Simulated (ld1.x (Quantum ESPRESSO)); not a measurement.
# radium PAW: all-electron and pseudo phase curves

Ra, PAW, made with ld1.x (Quantum ESPRESSO) 7.5 (LDA (PZ), scalar-relativistic). Core [Xe] 4f14 5d10, reference 6s2 6p6 6d0 7s2 7p0. Waves: 6s (bound): rcut 2.70, rcutus 3.30 bohr; 7s (bound): rcut 2.70, rcutus 3.30 bohr; 6p (bound): rcut 2.70, rcutus 3.15 bohr; 7p (bound, empty): rcut 2.70, rcutus 3.15 bohr; 6d (bound, empty): rcut 2.80, rcutus 3.70 bohr; 6d channel at 0.2 Ry: rcut 2.80, rcutus 3.70 bohr. Local part: all-electron potential smoothed inside 3.00 bohr (lloc = -1). Core correction: Bessel-smoothed model core inside 1.65 bohr. Augmentation charge: PSQ, inside the norm-conserving radii.

The phase is arctan(r·u′/u) with u = r·R(r), unwrapped; energies in Ry, scanned from -5 to 5 Ry. A pole is an energy at which the radial function vanishes at the test radius. The pseudo phase is shifted by a multiple of π to meet the all-electron one at the reference energy, and phase errors are pseudo minus all-electron; the curves can meet again beyond the range given. Levels narrower than the energy grid can be missing from the lists of poles.

```
channel  radius (bohr)  reference energy (Ry)  poles, all-electron  poles, pseudo  unbroken range about the reference energy with phases within 0.05 rad  phase error 1 Ry above the reference energy (rad)
      s           4.02                  -0.25          -2.57, 0.91    -2.57, 0.92                                                              below 2.2                                             +0.002
      p           4.02                  -0.08          -1.16, 1.90    -1.16, 1.92                                                              below 3.4                                             +0.001
      d           4.02                  -0.11           0.40, 3.56     0.40, 3.00                                                              below 1.4                                             -0.002
```

The ghost test of this file was not conclusive. Its overlap operator is not positive definite in a basis up to 400 Ry (lowest eigenvalue p -0.14), so the file is unfit for use: the generalised eigenproblem breaks down once the basis is large enough, and its test numbers describe a broken file.

Phases in the d channel:

| E (Ry) | all-electron | pseudo |
| --- | --- | --- |
| -5.00 | 1.458 | 1.458 |
| -4.48 | 1.451 | 1.451 |
| -3.96 | 1.443 | 1.443 |
| -3.44 | 1.433 | 1.433 |
| -2.92 | 1.421 | 1.420 |
| -2.40 | 1.403 | 1.403 |
| -1.88 | 1.379 | 1.379 |
| -1.36 | 1.338 | 1.337 |
| -0.84 | 1.248 | 1.248 |
| -0.32 | 0.776 | 0.776 |
| 0.20 | -1.436 | -1.436 |
| 0.72 | -1.694 | -1.694 |
| 1.24 | -1.918 | -1.932 |
| 1.76 | -3.227 | -3.577 |
| 2.28 | -4.434 | -4.521 |
| 2.80 | -4.612 | -4.675 |
| 3.32 | -4.688 | -4.766 |
| 3.84 | -4.739 | -4.888 |
| 4.36 | -4.791 | -5.490 |
| 4.88 | -4.867 | -7.513 |

The calculation behind this took 1.8 s (wall time) on one thread (processor not recorded).
